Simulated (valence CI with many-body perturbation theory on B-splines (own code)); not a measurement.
Fl⁴³⁺: one-electron terms

Method: configuration interaction combined with many-body perturbation theory (CI+MBPT): three valence electrons over a frozen Dirac-Fock core [Xe] 4f14, radial functions for each j: 9 s, 9 p, 10 d, 8 f, 5 g, 3 h, 1 i, with the one-electron correlation potential Σ1, the two-electron term Σ2, the three-electron term Σ3, Breit, model QED; selected CI, second order for the rest (own B-spline code, finite nucleus).

No measured spectrum was set against this ion. As an estimate, large intervals hold to a few tenths of a per cent, small ones and those within an open d or f shell to about a per cent. The list stops below the first excitations out of the core. Only levels of the ground parity were solved; by the run's estimate the other parity begins above the list, which can be wrong where configurations are misplaced. The start configuration was taken from a lighter ion of the sequence.

These are the spectroscopic orbitals of the CI (the correlating ones are not listed), shaped by the core and the other valence electrons. h is the expectation value of the core's Dirac-Fock operator, without the valence repulsion; Σ1 is computed up to l = 3 at one energy for each symmetry, that of its lowest orbital but kept below the first core excitation, so for empty shells it is not the orbital's own correlation shift; Breit and QED include the response of the core.

| Orbital | h (hartree) | Σ1 (cm⁻¹) | Breit (cm⁻¹) | QED (cm⁻¹) | ⟨r⟩ (bohr) |
| --- | --- | --- | --- | --- | --- |
| 6s1/2 | -51.131 | -17254 | 11359 | 7930 | 0.6961 |
| 7s1/2 | -34.142 | -7052 | 6083 | 4300 | 1.040 |
| 8s1/2 | -24.474 | -3774 | 3595 | 2598 | 1.450 |
| 6p1/2 | -48.932 | -17916 | 17053 | 1701 | 0.7090 |
| 7p1/2 | -32.916 | -7563 | 9361 | 948 | 1.059 |
| 8p1/2 | -23.717 | -4085 | 5484 | 581 | 1.477 |
| 6p3/2 | -44.008 | -11443 | 6576 | 1774 | 0.7928 |
| 7p3/2 | -30.187 | -5414 | 3776 | 1028 | 1.157 |
| 8p3/2 | -22.037 | -3086 | 2840 | 643 | 1.592 |
| 5d3/2 | -64.548 | -22755 | 12730 | -1117 | 0.4925 |
| 6d3/2 | -40.618 | -11484 | 6034 | -388 | 0.8145 |
| 7d3/2 | -28.234 | -5863 | 3462 | -210 | 1.197 |
| 5d5/2 | -62.81 | -20311 | 7884 | -362 | 0.5084 |
| 6d5/2 | -39.762 | -11394 | 3906 | -57.2 | 0.8333 |
| 7d5/2 | -27.744 | -5854 | 2333 | -23.6 | 1.219 |
| 5f5/2 | -54.521 | -40590 | 3742 | -1259 | 0.5184 |
| 6f5/2 | -35.74 | -12400 | 2058 | -539 | 0.8641 |
| 5f7/2 | -54.042 | -34100 | 1348 | -895 | 0.5248 |
| 6f7/2 | -35.486 | -11786 | 849 | -368 | 0.8712 |
| 5g7/2 | -46.071 |  | -154 | -724 | 0.5207 |
| 5g9/2 | -45.983 |  | -1325 | -615 | 0.5231 |

Among the shells of the start configuration 5d3, Σ1 is largest in size for 5d3/2, where it is 0.16 % of h.

Lowest root of each symmetry, sizes in configuration state functions:

```tsv
J	Parity	Roots	Reference	Variational	Second order	Change by selected CI (cm⁻¹)	Change by second order (cm⁻¹)
1/2	even	2	37	3237	9802	-2152	-2
3/2	even	5	67	6226	17651	-2505	-2
5/2	even	5	81	7608	21372	-1640	-1
7/2	even	3	77	7293	24240	-2181	-3
9/2	even	3	66	6616	23578	-2233	-3
11/2	even	1	44	4473	21439	-2276	-4
```

Timing: the run behind this took 64 s (wall time) on one thread of Arm Neoverse V2. The host was shared with other jobs, which can slow a run.
